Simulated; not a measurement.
Cost and result up the ladder for BCl2Me (CH3BCl2) (7 atoms). Charge 0, multiplicity 1. Geometry: PBE-D4/def2-SVP.

```xyz
7

B     0.469    0.324   -0.565
Cl    0.091    0.117   -2.278
Cl    1.843    1.353   -0.153
C    -0.411   -0.343    0.542
H    -1.279    0.329    0.735
H     0.123   -0.466    1.503
H    -0.836   -1.313    0.216
```

The program on 4 threads of Arm Neoverse V2 on a shared host. Times are rough, and most runs start from the orbitals of an earlier one. ωB97M-V/def2-TZVP serves as the yardstick here, not as an exact answer. Differences are given only for rows in sets of like size (and for xTB, whose basis is part of the method), since another set adds its own error. Binding counts from free atoms at the same level (B doublet, Cl doublet, C triplet, H doublet; other spins of the atoms weren't run), without zero-point energy or a counterpoise term.

LC-ωPBE has ω = 0.4 bohr⁻¹. B3LYP takes the VWN-RPA correlation. HSE06 is defined as in plane-wave codes, on full-range PBE exchange. Correlated methods freeze 12 core orbitals.

Correlated methods converge slowly with the basis.

```csv
level,functions,wall time
PBE-D4/def2-SVP,79,0.5 s
PBE0-D4/def2-SVP,79,0.6 s
MP2/def2-TZVP,154,0.86 s
PBE-D4/def2-TZVP,154,0.9 s
LC-ωPBE/def2-TZVP,154,1.1 s
B3LYP-D4/def2-TZVP,154,1.2 s
PBE0-D4/def2-TZVP,154,1.2 s
PBE-D4/def2-TZVPD,193,1.4 s
HSE06-D4/def2-TZVP,154,1.4 s
CAM-B3LYP-D4/def2-TZVP,154,1.4 s
PBE0-D4/def2-TZVPD,193,1.7 s
r2SCAN-D4/def2-TZVP,154,1.9 s
r2SCAN-D4/def2-TZVPD,193,2.7 s
ωB97M-V/def2-TZVP (with forces),154,4.3 s
```

(1) Estimate what each level gives for the binding energy per atom (eV).

## Answers

(1) 
```
                          level  binding energy per atom (eV)  difference from ωB97M-V/def2-TZVP (eV)
                PBE-D4/def2-SVP                          3.99                                       –
               PBE0-D4/def2-SVP                          3.94                                       –
                  MP2/def2-TZVP                          3.81                                   -0.06
               PBE-D4/def2-TZVP                          3.94                                    0.07
              LC-ωPBE/def2-TZVP                          3.84                                   -0.03
             B3LYP-D4/def2-TZVP                          3.83                                   -0.04
              PBE0-D4/def2-TZVP                          3.89                                    0.02
              PBE-D4/def2-TZVPD                          3.94                                    0.07
             HSE06-D4/def2-TZVP                          3.90                                    0.02
         CAM-B3LYP-D4/def2-TZVP                          3.84                                   -0.03
             PBE0-D4/def2-TZVPD                          3.89                                    0.02
            r2SCAN-D4/def2-TZVP                          3.89                                    0.02
           r2SCAN-D4/def2-TZVPD                          3.89                                    0.02
ωB97M-V/def2-TZVP (with forces)                          3.87                                    0.00
```
